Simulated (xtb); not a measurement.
xtb input (GFN2-xTB):

```bash
xtb mol.xyz --gfn 2 --ohess tight --chrg 1 --uhf 0
```
mol.xyz:
```
9

O     -0.96624402     1.36153383    -0.10465269
B     -0.63453485     0.10533587    -0.06373034
O     -1.32060002    -1.07164051    -0.03775631
P      1.31217354    -0.15541518     0.06414718
H     -1.91563544     1.61108520    -0.15531585
H     -2.23321278    -1.10929544    -0.13438658
H      2.08045646     1.01283418     0.18380212
H      1.87002972    -0.84407571    -1.00196305
H      1.66172893    -0.93150055     1.18450903
```

Output:

```
           -------------------------------------------------
          |                Calculation Setup                |
           -------------------------------------------------

           -------------------------------------------------
          |                 G F N 2 - x T B                 |
           -------------------------------------------------

        Reference                      10.1021/acs.jctc.8b01176
      * Hamiltonian:
        H0-scaling (s, p, d)           1.850000    2.230000    2.230000
        zeta-weighting                 0.500000
      * Dispersion:
        s8                             2.700000
        a1                             0.520000
        a2                             5.000000
        s9                             5.000000
      * Repulsion:
        kExp                           1.500000    1.000000
        rExp                           1.000000
      * Coulomb:
        alpha                          2.000000
        third order                    shell-resolved
        anisotropic                    true
        a3                             3.000000
        a5                             4.000000
        cn-shift                       1.200000
        cn-exp                         4.000000
        max-rad                        5.000000

          ...................................................
          :                      SETUP                      :
          :.................................................:
          :  # basis functions                  27          :
          :  # atomic orbitals                  26          :
          :  # shells                           14          :
          :  # electrons                        24          :
          :  max. iterations                   250          :
          :  Hamiltonian                  GFN2-xTB          :
          :  restarted?                      false          :
          :  GBSA solvation                  false          :
          :  PC potential                    false          :
          :  electronic temp.          300.0000000     K    :
          :  accuracy                    1.0000000          :
          :  -> integral cutoff          0.2500000E+02      :
          :  -> integral neglect         0.1000000E-07      :
          :  -> SCF convergence          0.1000000E-05 Eh   :
          :  -> wf. convergence          0.1000000E-03 e    :
          :  Broyden damping             0.4000000          :
          :  net charge                          1          :
          :  unpaired electrons                  0          :
          ...................................................

 iter      E             dE          RMSdq      gap      omega  full diag
   1    -14.1105738 -0.141106E+02  0.718E+00    5.87       0.0  T
   2    -14.1717159 -0.611421E-01  0.458E+00    5.70       1.0  T
   3    -14.1708512  0.864702E-03  0.171E+00    6.04       1.0  T
   4    -14.1815123 -0.106611E-01  0.634E-01    6.03       1.0  T
   5    -14.1828365 -0.132420E-02  0.241E-01    6.05       1.0  T
   6    -14.1828050  0.315061E-04  0.156E-01    6.04       1.0  T
[...]
     3   8 O        6   1 H                                       0.9602616 (min)
     4  15 P        7   1 H                                       1.3715974
     4  15 P        8   1 H                                       1.3729223
     4  15 P        9   1 H                                       1.3727133

 * 4 distinct bonds (by element types)

   Z      Z             #   av. dist./Å        max./Å        min./Å
   1 H    8 O           2     0.9603519     0.9604422     0.9602616
   5 B    8 O           2     1.3169649     1.3170874     1.3168425
   1 H   15 P           3     1.3724110     1.3729223     1.3715974
   5 B   15 P           1     1.9587280     1.9587280     1.9587280

           -------------------------------------------------
          |               Frequency Printout                |
           -------------------------------------------------
 projected vibrational frequencies (cm⁻¹)
eigval :       -0.00    -0.00    -0.00     0.00     0.00     0.00
eigval :      -12.45   176.39   326.17   338.35   516.27   520.79
eigval :      559.82   581.36   636.41   821.57   895.81   953.79
eigval :     1023.67  1037.57  1140.92  1478.02  2407.46  2465.79
eigval :     2479.03  3549.10  3562.42
 reduced masses (amu)
   1: 22.32   2: 19.60   3: 13.85   4: 15.86   5: 16.11   6: 24.79   7:  2.16   8: 12.46
   9:  5.39  10: 18.48  11:  7.46  12: 11.29  13:  7.88  14:  2.62  15:  4.57  16:  2.76
  17: 10.08  18:  3.67  19:  1.52  20:  1.51  21: 10.52  22: 12.04  23:  1.52  24:  2.12
  25:  2.16  26:  1.88  27:  1.87
 IR intensities (km·mol⁻¹)
   1:  7.73   2:  4.75   3:  0.53   4:  6.67   5:  7.16   6: 10.04   7:  0.48   8: 12.42
   9: 12.64  10: 28.10  11:  0.10  12: 49.52  13:  1.43  14:  5.05  15:439.63  16:489.64
  17: 10.43  18: 58.49  19:  4.77  20:  3.61  21:155.14  22:495.05  23:  0.17  24: 15.38
  25: 19.21  26: 24.83  27:141.12
 Raman intensities (Ä⁴*amu⁻¹)
   1:  0.00   2:  0.00   3:  0.00   4:  0.00   5:  0.00   6:  0.00   7:  0.00   8:  0.00
   9:  0.00  10:  0.00  11:  0.00  12:  0.00  13:  0.00  14:  0.00  15:  0.00  16:  0.00
  17:  0.00  18:  0.00  19:  0.00  20:  0.00  21:  0.00  22:  0.00  23:  0.00  24:  0.00
  25:  0.00  26:  0.00  27:  0.00
 output can be read by thermo (or use thermo option).
 writing <g98.out> molden fake output.
 recommended (thermochemical) frequency scaling factor: 1.0
           -------------------------------------------------
          |             Thermodynamic Functions             |
           -------------------------------------------------

c1  symmetry found (for desy threshold:  0.10E+00) used in thermo
 inverting freq            1   12.453867894178485

          ...................................................
          :                      SETUP                      :
          :.................................................:
          :  # frequencies                          21      :
          :  # imaginary freq.                       0      :
          :  linear?                             false      :
          :  only rotor calc.                    false      :
          :  symmetry                               c1      :
          :  rotational number                       1      :
          :  scaling factor                  1.0000000      :
          :  rotor cutoff                   50.0000000 cm⁻¹ :
          :  imag. cutoff                  -20.0000000 cm⁻¹ :
          :.................................................:

    mode    ω/cm⁻¹     T·S(HO)/kcal·mol⁻¹    T·S(FR)/kcal·mol⁻¹   T·S(vib)
   ------------------------------------------------------------------------
       1     12.45    -2.25850 (  0.38%)    -1.46492 ( 99.62%)    -1.46796
       2    176.39    -0.70551 ( 99.36%)    -0.68285 (  0.64%)    -0.70537
   ------------------------------------------------------------------------

   temp. (K)  partition function   enthalpy   heat capacity  entropy
                                   cal/mol     cal/K/mol   cal/K/mol   J/K/mol
Note: The following floating-point exceptions are signalling: IEEE_UNDERFLOW_FLAG IEEE_DENORMAL
normal termination of xtb
 298.15  VIB   70.8                 2169.768     14.224     13.091
         ROT  0.833E+05              888.752      2.981     25.496
         INT  0.589E+07             3058.520     17.205     38.587
         TR   0.677E+27             1481.254      4.968     38.991
         TOT                        4539.7738    22.1734    77.5782   324.5872

       T/K    H(0)-H(T)+PV         H(T)/Eh          T*S/Eh         G(T)/Eh
   ------------------------------------------------------------------------
    298.15    0.723459E-02    0.652895E-01    0.368599E-01    0.284296E-01
   ------------------------------------------------------------------------

         :::::::::::::::::::::::::::::::::::::::::::::::::::::
         ::                  THERMODYNAMIC                  ::
         :::::::::::::::::::::::::::::::::::::::::::::::::::::
         :: total free energy         -14.055191622844 Eh   ::
         ::.................................................::
         :: total energy              -14.083621245455 Eh   ::
         :: zero point energy           0.058054935155 Eh   ::
         :: G(RRHO) w/o ZPVE           -0.029625312544 Eh   ::
         :: G(RRHO) contrib.            0.028429622610 Eh   ::
         :::::::::::::::::::::::::::::::::::::::::::::::::::::
imag cut-off (cm-1) :    5.00
 found            1  significant imaginary frequency
 writing imag mode distorted coords to xtbhess.xyz
 for further optimization.

optimized geometry written to: xtbopt.xyz

           -------------------------------------------------
          | TOTAL ENERGY              -14.083621245455 Eh   |
          | TOTAL ENTHALPY            -14.018331720281 Eh   |
          | TOTAL FREE ENERGY         -14.055191622844 Eh   |
          | GRADIENT NORM               0.000191230254 Eh/α |
          | HOMO-LUMO GAP               6.106012408274 eV   |
           -------------------------------------------------

------------------------------------------------------------------------
------------------------------------------------------------------------
 total:
 SCF:
 ANC optimizer:
 analytical hessian:
```

It need not be the lowest isomer of its formula.
